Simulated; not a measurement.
Ideal-gas functions of `B[O][GeH3]` at 298.15 K and 1 bar, from a frequency run at PBE0-D4/def2-TZVP.

Molar mass 104.46 g/mol, point group Cs (symmetry number 1), electronic degeneracy 1, moments of inertia 13.694, 119.991, 127.204 u Å². Harmonic wavenumbers (cm⁻¹, unscaled): 72, 233, 309, 599, 638, 644, 854, 867, 876, 1017, 1053, 1215, 1398, 2169, 2187, 2188, 2512, 2608.

Use S(trans) = R[1.5 ln M + 2.5 ln T − 1.1517]; rotational temperatures θ = 24.2544 K / I; S(rot) = R[ln(√π/σ · √(T³/θAθBθC)) + 1.5]; for each mode x = 1.438777 ν̃/T, S = R[x/(eˣ − 1) − ln(1 − e⁻ˣ)] and H = RT x/(eˣ − 1); 1 cm⁻¹ = 0.0119627 kJ/mol; R = 8.31446 J/(mol·K).

Task: By hand: the entropy, in J/(mol·K).

Result: Translation 166.8. Rotation: θ = 1.7712, 0.2021, 0.1907 K, giving 99.4. Vibration, mode by mode: 17.15, 7.76, 5.72, 1.89, 1.63, 1.59, 0.70, 0.67, 0.64, 0.37, 0.32, 0.16, 0.08, 0.00, 0.00, 0.00, 0.00, 0.00, in all 38.7. Electronic 0.0. Sum 304.9 J/(mol·K).

Task: By hand: H − E and G − E in kJ/mol, counted from the electronic energy.

Result: Zero-point energy ½ × 21439 × 0.0119627 = 128.2; thermal vibration 6.4; translation, rotation and pV give 4 RT = 9.9. H − E = 144.5 kJ/mol, and G − E = 144.5 − 298.15 × 304.9/1000 = 53.6 kJ/mol.

Vibration gives 13 % of the entropy, 17.1 J/(mol·K) of it from the mode under 150 cm⁻¹: soft modes count most, and the harmonic formula is weakest for them.

Wall times of runs on this molecule (8 atoms): PBE0-D4/def2-TZVP relaxation, 29 s; PBE0-D4/def2-TZVP vibrational analysis, 89 s. They ran on 2 threads of Arm Neoverse V1. The hosts were shared, and the program was a development build.
